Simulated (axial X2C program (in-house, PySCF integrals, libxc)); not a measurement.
Excited states of DbN by EOM-EE-CCSD

Calculated with an axial X2C code built on PySCF integrals: two-component X2C with atomic mean-field Coulomb and Gaunt terms, Gaussian nuclei, basis Db dyall-acv3z, N dyall-av3z with contracted cores.

R = 1.734 Å (near the PBE0 minimum at charge 0 of the determinant lowest at the starting distance; the state shown can have its own minimum elsewhere).

Hartree–Fock spinors of DbN (one of each Kramers pair; a window near the gap, which can cut inner shells):

| ω | occupied | ε (eV) | character |
| --- | --- | --- | --- |
| 1/2 | yes | -24.54 | 58% N s, 17% Db d, 10% Db p |
| 1/2 | yes | -10.82 | 62% N p, 23% Db d, 5% Db p |
| 1/2 | yes | -10.18 | 56% N p, 29% Db d, 5% Db p |
| 3/2 | yes | -10.10 | 55% N p, 38% Db d, 3% Db f |
| 1/2 | yes | -8.65 | 55% Db s, 20% Db d, 12% N p |
| 1/2 | no | -0.11 | 68% Db p, 21% Db d, 8% N p |
| 3/2 | no | 0.18 | 87% Db p, 9% Db d, 4% N p |
| 1/2 | no | 0.19 | 71% Db p, 21% Db s, 6% Db d |
| 1/2 | no | 0.46 | 93% Db p, 5% Db d |
| 1/2 | no | 0.65 | 48% Db s, 48% Db p, 2% Db d |
| 3/2 | no | 0.70 | 67% Db p, 25% Db d, 7% N p |

Vertical excitation energies from the closed-shell determinant state of DbN:

```
Ω  excitation (eV)   cm⁻¹        hole of the leading pair  particle of the leading pair  weight of the pair (for Ω = 0 its time-reversed partner can hold as much again)  singles weight
1            1.344  10842  41% Db sσ, 29% Db dσ, 14% N pσ                     94% Db dδ                                                                             0.96            0.97
2            1.602  12923  37% Db sσ, 30% Db dσ, 16% N pσ                     94% Db dδ                                                                             0.74            0.96
3            2.116  17068  43% Db sσ, 28% Db dσ, 13% N pσ                     94% Db dδ                                                                             0.96            0.97
```

This point took 2.1 min on 1 thread of AMD EPYC 7R43 64-Core Processor (Zen 3), on a shared host.

Reference electrons by ω block (each with its −ω partner): 1/2: 31, 3/2: 16, 5/2: 7, 7/2: 2. 18 electrons of DbN correlated (inner shells frozen), 84 natural virtual spinors (a truncated set); levels can be off by some tenths of an eV. Roots sought by Ω: (0: 5, 1: 4, 2: 3, 3: 1); rows need 60 % singles weight and stop where some Ω has no more roots. Missing are any skipped roots, higher Ω and states of a further excitation; these come out far too high here and may in truth be low or lowest. T1 of the reference 0.033 (Lee–Taylor). Number of frozen shells: Db 5 s, 4 p, 3 d, 2 f; N 1 s. Large amplitudes in the reference (orbital relaxation or multireference character) lower the reliability.
